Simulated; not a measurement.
Values are calculated unless marked as measured or tabulated.
Question: The californium ion Cf70+, [Ar] 3d10. Code: a radial shooting solver on a logarithmic mesh with Libxc functionals. Model: non-relativistic Kohn-Sham, PBE, spin-polarised, spherical densities, point nucleus. Every spin shell is full or empty, so the densities are truly spherical. Functionals are evaluated on that one density, not self-consistently. Rank these exchange functionals by their error against the exact value of the orbitals, and give that value: LDA, B88, PBEsol, PW86, B86b, EV93, APBE, TPSS, SCAN, MS2, Tao-Mo, TASK, MVS.

Answer: Exact: -301.810 hartree. From best to worst, with 100 (|E| - |E exact|)/|E exact| (equal figures are ties): SCAN -0.02, APBE -0.03, MVS -0.11, B88 -0.25, B86b -0.33, EV93 -0.34, PW86 -0.58, TPSS -0.60, MS2 -0.91, Tao-Mo -1.11, TASK -1.81, PBEsol -2.59, LDA -5.32.

Cost: the calculation behind this took 0.2 s of wall time on one thread (processor not recorded).
